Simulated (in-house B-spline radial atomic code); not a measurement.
The outermost shell (largest non-relativistic mean radius) with and without relativity; Dirac values are averaged over j. Computed with a B-spline radial code for spherical atoms: non-relativistic Hartree-Fock and Dirac-Hartree-Fock, averages of the configuration (point nuclei without relativity, finite nuclei with it).

```
ion           configuration  outermost shell  radius non-relativistic (bohr)  radius Dirac (bohr)  radius change (%)  level non-relativistic (eV)  level Dirac (eV)  spin-orbit splitting (eV)
Ir+       [Xe] 4f14 5d7 6s1               6s                          3.1837                2.828            -11.174                      -13.721           -15.934                          -
Pt+           [Xe] 4f14 5d9               5d                          1.5914               1.6224             1.9511                      -20.405           -19.522                     1.5028
Au+          [Xe] 4f14 5d10               5d                          1.5251                1.553             1.8276                      -21.788           -20.849                     1.7613
Hg+      [Xe] 4f14 5d10 6s1                ?                               ?                    ?                  ?                            ?                 ?                          ?
Tl+      [Xe] 4f14 5d10 6s2               6s                          2.8097                2.472             -12.02                      -15.942           -18.763                          -
Pb+  [Xe] 4f14 5d10 6s2 6p1               6p                          3.1439               3.0383            -3.3584                      -13.209           -13.402                      1.758
Bi+  [Xe] 4f14 5d10 6s2 6p2                ?                               ?                    ?                  ?                            ?                 ?                          ?
Po+  [Xe] 4f14 5d10 6s2 6p3               6p                          2.7169               2.6278            -3.2804                      -16.544           -16.853                     2.9778
At+  [Xe] 4f14 5d10 6s2 6p4               6p                          2.5585               2.4749            -3.2704                      -18.215           -18.592                     3.6792
Rn+  [Xe] 4f14 5d10 6s2 6p5               6p                          2.4235               2.3442            -3.2744                      -19.903           -20.354                     4.4458
Fr+  [Xe] 4f14 5d10 6s2 6p6               6p                          2.3072               2.2313             -3.287                      -21.613           -22.146                     5.2819
Ra+                [Rn] 7s1               7s                          4.9891               4.5165            -9.4733                       -8.565           -9.4937                          -
Ac+                [Rn] 7s2               7s                           4.521               4.1095            -9.1009                       -9.679           -10.698                          -
Th+            [Rn] 6d1 7s2               7s                          4.3245               3.8783            -10.317                      -10.187           -11.531                          -
Pa+            [Rn] 5f2 7s2                ?                               ?                    ?                  ?                            ?                 ?                          ?
 U+            [Rn] 5f3 7s2               7s                          4.3474               3.8741            -10.886                      -10.069           -11.374                          -
```

Problem. Fill in the row of Hg+.

Solution. outermost shell: 6s; radius non-relativistic (bohr): 3.0007; radius Dirac (bohr): 2.6127; radius change (%): -12.931; level non-relativistic (eV): -14.558; level Dirac (eV): -17.384.

Problem. Fill in the row of Bi+.

Solution. outermost shell: 6p; radius non-relativistic (bohr): 2.9073; radius Dirac (bohr): 2.8111; radius change (%): -3.3081; level non-relativistic (eV): -14.879; level Dirac (eV): -15.128; spin-orbit splitting (eV): 2.3384.

Problem. Fill in the row of Pa+.

Solution. outermost shell: 7s; radius non-relativistic (bohr): 4.3992; radius Dirac (bohr): 3.9416; radius change (%): -10.401; level non-relativistic (eV): -9.950; level Dirac (eV): -11.175.

Problem. Which member changes most?

Solution. Mercury (Hg+): its 6s shell contracts by 12.9 %.

Time and hardware: 32 timed runs behind this took 0.1 to 3 s of wall time each (median 0.89 s), on one thread (processor not recorded).
